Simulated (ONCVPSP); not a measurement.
## titanium: ONCV pseudisation with PBE, scalar-relativistic reference atom.

Input for ONCVPSP 4.0.1:

```
# ATOM AND REFERENCE CONFIGURATION
# atsym  z   nc   nv     iexc    psfile
  Ti 22.00    3    5        4      upf
#
#   n    l    f
    1    0    2.00
    2    0    2.00
    2    1    6.00
    3    0    2.00
    3    1    6.00
    3    2    2.00
    4    0    1.50
    4    1    0.50
#
# PSEUDOPOTENTIAL AND OPTIMIZATION
# lmax
    2
#
#   l,   rc,      ep,       ncon, nbas, qcut
    0    1.55    0.00    5    8    6.90
    1    2.00    0.00    5    9    8.20
    2    2.15    0.00    4    8    8.30
#
# LOCAL POTENTIAL
# lloc, lpopt,  rc(5),   dvloc0
    4    5    1.05    0.00
#
# VANDERBILT-KLEINMAN-BYLANDER PROJECTORs
# l, nproj, debl
    0    2    2.30
    1    2    3.40
    2    2    0.90
#
# MODEL CORE CHARGE
# icmod, fcfact, rcfact
    0    0.00    0.00
#
# LOG DERIVATIVE ANALYSIS
# epsh1, epsh2, depsh
   -4.00    5.00    0.02
#
# OUTPUT GRID
# rlmax, drl
    6.00    0.01
#
# TEST CONFIGURATIONS
# ncnf
    4
# nvcnf
#   n    l    f
    5
    3    0    2.00
    3    1    6.00
    3    2    2.00
    4    0    2.00
    4    1    0.00
#
    5
    3    0    2.00
    3    1    6.00
    3    2    2.00
    4    0    1.00
    4    1    0.00
#
    5
    3    0    2.00
    3    1    6.00
    3    2    2.00
    4    0    0.00
    4    1    0.00
#
    5
    3    0    2.00
    3    1    6.00
    3    2    1.00
    4    0    0.00
    4    1    0.00
#
```

Command:

```bash
oncvpsp.x < Ti.dat > Ti.out
```

Output (shortened: citation, most of the input echo, consistency checks and plot data are left out):

```
ONCVPSP  (Optimized Norm-Conservinng Vanderbilt PSeudopotential)
scalar-relativistic version 4.0.1

#   n    l    f        energy (Ha)
    1    0    2.00    -1.7895377E+02
    2    0    2.00    -1.9756557E+01
    2    1    6.00    -1.6350779E+01
    3    0    2.00    -2.3269792E+00
    3    1    6.00    -1.4533423E+00
    3    2    2.00    -1.7974990E-01
    4    0    1.50    -1.7878186E-01
    4    1    0.50    -6.5692132E-02

Reference configufation results
  iterations    24
  all-electron total energy (Ha)   -8.53508612D+02

Begin loop to  construct optimized pseudo wave functions
and semi-local pseudopoentials for all angular momenta

Calculating optimized projector #   1

 for l=   0

    Fraction of norm inside rc  0.914623
    Optimizing pswf for qcut=   6.90 a_B^-1,  ecut=  23.81 Ha
    Residual kinetic energy error=  4.25D-04 Ha

    Energy error per electron        Cutoff
         Ha          eV             Ha
         0.01000     0.27211       15.99
         0.00100     0.02721       21.75
         0.00010     0.00272       56.54
         0.00001     0.00027       71.49

Calculating optimized projector #   2

 for l=   0

    Fraction of norm inside rc  0.038983
    Optimizing pswf for qcut=   6.90 a_B^-1,  ecut=  23.81 Ha
    Residual kinetic energy error=  1.07D-04 Ha

    Energy error per electron        Cutoff
         Ha          eV             Ha
         0.01000     0.27211        5.68
         0.00100     0.02721       18.07
         0.00010     0.00272       24.04
         0.00001     0.00027       58.88

Calculating optimized projector #   1

 for l=   1

    Fraction of norm inside rc  0.962302
    Optimizing pswf for qcut=   8.19 a_B^-1,  ecut=  33.55 Ha
    Residual kinetic energy error=  8.79D-09 Ha

    Energy error per electron        Cutoff
         Ha          eV             Ha
         0.01000     0.27211       14.91
         0.00100     0.02721       19.40
         0.00010     0.00272       23.30
         0.00001     0.00027       26.55

Calculating optimized projector #   2

 for l=   1

    Fraction of norm inside rc  0.033662
    Optimizing pswf for qcut=   8.19 a_B^-1,  ecut=  33.55 Ha
    Residual kinetic energy error=  1.15D-09 Ha

    Energy error per electron        Cutoff
         Ha          eV             Ha
         0.01000     0.27211        8.91
         0.00100     0.02721       14.30
         0.00010     0.00272       19.14
         0.00001     0.00027       23.32

   Wellstate for l =  2  n =  4
     eigenvalue =   0.7203
     asymptotic potential =   1.2203
     half-point radius =  3.4447

Calculating optimized projector #   1

 for l=   2

    Fraction of norm inside rc  0.786808
    Optimizing pswf for qcut=   8.30 a_B^-1,  ecut=  34.47 Ha
    Residual kinetic energy error=  5.31D-08 Ha

    Energy error per electron        Cutoff
         Ha          eV             Ha
         0.01000     0.27211       18.72
         0.00100     0.02721       22.97
         0.00010     0.00272       26.41
         0.00001     0.00027       29.08

Calculating optimized projector #   2

 for l=   2

    Fraction of norm inside rc  0.229360
    Optimizing pswf for qcut=   8.30 a_B^-1,  ecut=  34.47 Ha
    Residual kinetic energy error=  4.04D-07 Ha

    Energy error per electron        Cutoff
         Ha          eV             Ha
         0.01000     0.27211       19.86
         0.00100     0.02721       24.71
         0.00010     0.00272       28.26
         0.00001     0.00027       31.08

Construct Vanderbilt / Kleinmman-Bylander projectors

B matrix Hermiticity error, ll=   0
   1   2    1.3908E-04

  Orthonormal projector coefficients  1.1336E+01  1.9433E+00

B matrix Hermiticity error, ll=   1
   1   2    5.4786E-05

  Orthonormal projector coefficients  4.3161E+00  7.3212E-01

B matrix Hermiticity error, ll=   2
   1   2    6.3886E-05

  Orthonormal projector coefficients -2.2591E+00 -1.5860E+00

Pseudoatom total energy  -57.670115

Diagnostic tests using Vanderbilt-Kleinman-Bylander pseudopotentials
  1 or more projectors used as specified by nproj input data

   l    rcore       rmatch      e in        delta e   norm test  slope test

   0   1.5537797   1.6009558  -2.3269792   0.0000002   1.0001120   1.0001094
   0   1.5537797   1.6009558  -0.1787819   0.0000030   1.0000357   1.0000302

   1   2.0095676   2.0705824  -1.4533423   0.0000029   1.0000882   1.0000866
   1   2.0095676   2.0705824  -0.0656921   0.0000013   1.0000242   1.0000178

   2   2.1591280   2.2246838  -0.1797499  -0.0000005   1.0000485   1.0000521
   2   2.1591280   2.2246838   0.7202501   0.0000063   1.0001032   1.0001032

 Testing for bound ghosts
   n   l    E NL Schr. Eq   E Basis Diag.   E Cutoff

   1   0       -2.326979       -2.326975    109.22
   2   0       -0.178779       -0.066616    109.22

   2   1       -1.453339       -1.453338     98.33
   3   1       -0.065691        0.003706     98.33

   3   2       -0.179750       -0.178706     73.93

 Testing for highly-localized positive-energy ghosts
       l    <radius>/rc     E Basis Diag.   E Cutoff

Test configuration 0

   n   l     f        eae           eps        diff
   1   0  2.0000 -178.95377345
   2   0  2.0000  -19.75655731
   2   1  6.0000  -16.35077880
   3   0  2.0000   -2.32697922   -2.32697905    1.65D-07
   3   1  6.0000   -1.45334233   -1.45333946    2.87D-06
   3   2  2.0000   -0.17974990   -0.17975045   -5.47D-07
   4   0  1.5000   -0.17878186   -0.17877887    2.99D-06
   4   1  0.5000   -0.06569213   -0.06569086    1.27D-06

    Total energies and differences
      AE_ref= -8.53508612D+02  AE_tst= -8.53508612D+02  dif=  0.00D+00
      PS_ref= -5.76701149D+01  PS_tst= -5.76701149D+01  dif= -5.26D-13
      PSP excitation error=  5.26D-13

Test configuration 1

   n   l     f        eae           eps        diff
   1   0  2.0000 -178.92814636
   2   0  2.0000  -19.73206107
   2   1  6.0000  -16.32622220
   3   0  2.0000   -2.30174004   -2.30157002    1.70D-04
   3   1  6.0000   -1.42810959   -1.42795895    1.51D-04
   3   2  2.0000   -0.15651097   -0.15637262    1.38D-04
   4   0  2.0000   -0.16415853   -0.16417166   -1.31D-05

    Total energies and differences
      AE_ref= -8.53508612D+02  AE_tst= -8.53564434D+02  dif= -5.58D-02
      PS_ref= -5.76701149D+01  PS_tst= -5.77259418D+01  dif= -5.58D-02
      PSP excitation error=  5.44D-06

Test configuration 2

   n   l     f        eae           eps        diff
   1   0  2.0000 -179.19977875
   2   0  2.0000  -19.99822907
   2   1  6.0000  -16.59286259
   3   0  2.0000   -2.56945398   -2.57005766   -6.04D-04
   3   1  6.0000   -1.69605428   -1.69648796   -4.34D-04
   3   2  2.0000   -0.41776036   -0.41814351   -3.83D-04
   4   0  1.0000   -0.38038938   -0.38035356    3.58D-05

    Total energies and differences
      AE_ref= -8.53508612D+02  AE_tst= -8.53294436D+02  dif=  2.14D-01
      PS_ref= -5.76701149D+01  PS_tst= -5.74559358D+01  dif=  2.14D-01
      PSP excitation error= -2.19D-06

Test configuration 3

   n   l     f        eae           eps        diff
   1   0  2.0000 -179.52514372
   2   0  2.0000  -20.31618171
   2   1  6.0000  -16.91144416
   3   0  2.0000   -2.88664728   -2.88847861   -1.83D-03
   3   1  6.0000   -2.01257144   -2.01398536   -1.41D-03
   3   2  2.0000   -0.72322626   -0.72440027   -1.17D-03

    Total energies and differences
      AE_ref= -8.53508612D+02  AE_tst= -8.52795674D+02  dif=  7.13D-01
      PS_ref= -5.76701149D+01  PS_tst= -5.69571740D+01  dif=  7.13D-01
      PSP excitation error= -2.47D-06

Test configuration 4

psatom: WARNING lschvkbb convergence error n,l,iter=   3   1   4
ea(ii),et,emin,emax -7.197231E-02 -7.916955E-02 -7.916955E-02 -7.916955E-02
run_config: WARNING for fully non-local PS atom, stg. 1
 WARNING no output for configuration 5
```

The run took about 4.4 s on one core of a shared server CPU.
